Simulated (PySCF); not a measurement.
The numbers are results of PBE-D3(BJ)/def2-TZVP // r2SCAN-D4/def2-TZVP (PySCF), not measurements. Gas-phase values, no solvent. One relaxed conformer stands for a flexible species; it need not be the lowest. Excitations are Tamm–Dancoff values on a coarser integration grid. The basis has no diffuse functions, so Rydberg states are missing or too high.

Reference species (SMILES): `[H]/N=C/N=C` (C–N–C–N torsion 52°) (neutral, multiplicity 1).

| Item | Value |
|---|---|
| LUMO | -2.41 eV |
| T1 excitation (TDA) | 3.62 eV |
| S1 oscillator strength | 0.005 |
| S1 excitation (TDA) | 4.25 eV |

Changed species: `CNC#N`.

Task: Give the shifts of the LUMO, T1 excitation (TDA), S1 oscillator strength and S1 excitation (TDA).

Result: the LUMO rises by 1.83 eV, to -0.58 eV; the T1 excitation (TDA) rises by 1.77 eV, to 5.39 eV; the S1 oscillator strength stays essentially unchanged; the S1 excitation (TDA) rises by 1.41 eV, to 5.66 eV.
